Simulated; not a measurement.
A nudged elastic band was laid between two geometries of C2H3BF (7 atoms, charge 0, multiplicity 2).

Computed with UKS B3LYP-D4/def2-SVP.

```json
{"movable images": "9", "climbing image": "yes", "spring": "5.0 eV/Å²", "optimiser": "quadratic models (default)", "start path": "through a guess of the saddle point", "force threshold": "0.05 eV/Å", "iteration limit": "60", "end points": "relaxed"}
```

First end point:

```xyz
7
Properties=species:S:1:pos:R:3
C -0.552 0.768 -0.473
B 0.270 -0.351 0.189
C 0.976 -1.335 0.791
F 1.649 -2.267 1.363
H -1.068 0.429 -1.386
H -1.334 1.104 0.233
H 0.060 1.652 -0.718
```

Last end point:

```xyz
7
Properties=species:S:1:pos:R:3
C -0.316 0.819 -1.164
B -0.011 0.029 -0.046
C 0.262 -0.765 1.164
F 1.086 -1.816 1.153
H -0.748 0.404 -2.081
H -0.143 -0.569 2.165
H -0.131 1.899 -1.191
```

(1) What changes between the two ends?

(2) Give the energies along the band, and the barrier.

(3) What is the geometry of the highest image?

(4) What are the harmonic wavenumbers there?

The band took 22 iterations and roughly 13 core-minutes.

Results:

(1) Bonds broken: C1–H6. Bonds formed: C3–H6.

(2) The forces met the threshold. The highest image is number 4 of 0 to 10, 196.2 kJ/mol above the first end and 243.6 kJ/mol above the last; the last end lies 47.4 kJ/mol below the first. A vibrational analysis at the climbing image gives one clearly imaginary mode, 1132i cm⁻¹: a first-order saddle point.

```
image  path coordinate (Å)  energy (kJ/mol)  C1–H6 (Å)  C3–H6 (Å)
    0                 0.00              0.0       1.11       3.40
    1                 0.42              7.1       1.11       3.14
    2                 0.84             33.6       1.12       2.77
    3                 1.26            122.7       1.32       2.39
    4                 1.68            196.2       1.76       2.17
    5                 2.11            162.8       2.16       1.89
    6                 2.54            119.0       2.40       1.47
    7                 2.97             40.6       2.68       1.15
    8                 3.41            -19.2       3.08       1.10
    9                 3.84            -41.3       3.40       1.10
   10                 4.27            -47.4       3.61       1.10
```

(3) 
```xyz
7
Properties=species:S:1:pos:R:3
C -0.384 0.775 -0.877
B 0.277 -0.173 0.074
C 0.804 -1.272 0.702
F 1.307 -2.075 1.564
H -1.188 0.449 -1.550
H -0.521 0.438 0.840
H -0.294 1.858 -0.754
```

(4) 1132i, 111, 177, 238, 342, 533, 698, 789, 863, 1254, 1401, 1858, 2259, 3120, 3221 cm⁻¹.

Time of the run: 6.7 min on 2 threads of Intel(R) Xeon(R) Platinum 8259CL CPU @ 2.50GHz (Skylake/Cascade Lake), with other jobs on the host, peak memory 0.21 GiB.
